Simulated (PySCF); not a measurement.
Level dependence for SMILES [F][Re]([F])([F])([F])([F])([F])[F], F$_{7}$Re

Geometry:
```
atom   x (Å)   y (Å)   z (Å)
  F1   0.346   0.186  -1.330
 Re2   0.390  -0.362   0.400
  F3  -1.141   0.638   0.742
  F4   1.006  -2.021  -0.173
  F5   0.921   1.343   0.920
  F6   0.434  -0.908   2.131
  F7   2.249  -0.314   0.393
  F8  -1.087  -1.457   0.117
```

Two-component X2C with spin–orbit coupling, PySCF, PBE0-D3(BJ)/def2-SVP geometry. At PBE/pcSseg-1 (x2c-TZVPall-2c with free s on Re), spin–orbit X2C: σ(Re, atom 2), ppm = 2860; σ(F1), ppm = -82.3; Vzz(Re, atom 2), au = 1.310.

Problem. How do these values move with PBE0/pcJ-1 (dyall-v2z on Re), spin–orbit X2C; B3LYP/pcJ-1 (dyall-v2z on Re), spin–orbit X2C; BHandHLYP/pcJ-1 (dyall-v2z on Re), spin–orbit X2C; KT2/pcJ-1 (dyall-v2z on Re), spin–orbit X2C; PBE/pcJ-1 (dyall-v2z on Re), spin–orbit X2C?

Solution. 
| level | σ(Re, atom 2), ppm | σ(F1), ppm | Vzz(Re, atom 2), au | basis functions |
| --- | --- | --- | --- | --- |
| PBE0/pcJ-1 (dyall-v2z on Re), spin–orbit X2C | 3081 | -72.6 | 1.619 | 393 |
| B3LYP/pcJ-1 (dyall-v2z on Re), spin–orbit X2C | 2952 | -79.7 | 1.558 | 393 |
| BHandHLYP/pcJ-1 (dyall-v2z on Re), spin–orbit X2C | 3296 | -65.3 | 1.994 | 393 |
| KT2/pcJ-1 (dyall-v2z on Re), spin–orbit X2C | 2948 | -71.2 | 1.312 | 393 |
| PBE/pcJ-1 (dyall-v2z on Re), spin–orbit X2C | 2915 | -78.9 | 1.278 | 393 |

σ(Re, atom 2), ppm: from 2860 (PBE/pcSseg-1 (x2c-TZVPall-2c with free s on Re), spin–orbit X2C) to 3296 (BHandHLYP/pcJ-1 (dyall-v2z on Re), spin–orbit X2C). σ(F1), ppm: from -82.3 (PBE/pcSseg-1 (x2c-TZVPall-2c with free s on Re), spin–orbit X2C) to -65.3 (BHandHLYP/pcJ-1 (dyall-v2z on Re), spin–orbit X2C). Vzz(Re, atom 2), au: from 1.278 (PBE/pcJ-1 (dyall-v2z on Re), spin–orbit X2C) to 1.994 (BHandHLYP/pcJ-1 (dyall-v2z on Re), spin–orbit X2C).

Timing: 6 timed runs behind this (inputs of 8 atoms) needed 2.8 to 14 min of wall time each (median 8.6 min), on one thread of Arm Neoverse V2 or Intel Xeon Platinum 8488C. Among them: KT2/pcJ-1 Re:dyall-v2z NMR shielding, 2.8 min; PBE/pcJ-1 Re:dyall-v2z NMR shielding, 4.2 min; PBE0/pcJ-1 Re:dyall-v2z NMR shielding, 13 min; B3LYP/pcJ-1 Re:dyall-v2z NMR shielding, 14 min; BHandHLYP/pcJ-1 Re:dyall-v2z NMR shielding, 14 min. This isn't a like-for-like benchmark. The hosts were shared, so the times are rough.
